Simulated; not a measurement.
Values are calculated unless marked as measured or tabulated.
Cd3+, configuration [Kr] 4d9 (the NIST ground configuration). Code: a radial shooting solver on a logarithmic mesh with Libxc functionals. Model: Dirac Kohn-Sham, PBEsol, spin-unpolarised, spherical densities, finite nucleus; open shells fill j = l - 1/2 first; Fermi nuclear charge, rms radius 4.6087 fm.

Spin-orbit splittings of the eigenvalues, e(l+1/2) - e(l-1/2), with zeta = 2 splitting/(2l+1) and mean radii in bohr:

shell  occ.  splitting (eV)  zeta (eV)  <r> j=l-1/2  <r> j=l+1/2
2p        6           192.3      128.2       0.1112       0.1164
3p        6           34.35      22.90       0.3496       0.3606
3d       10           6.983      2.793       0.3327       0.3362
4p        6           5.928      3.952       0.9324       0.9621
4d        9          0.7754     0.3102        1.189        1.203

Run time: the run behind this took 0.1 s (wall time) on one thread (processor not recorded).
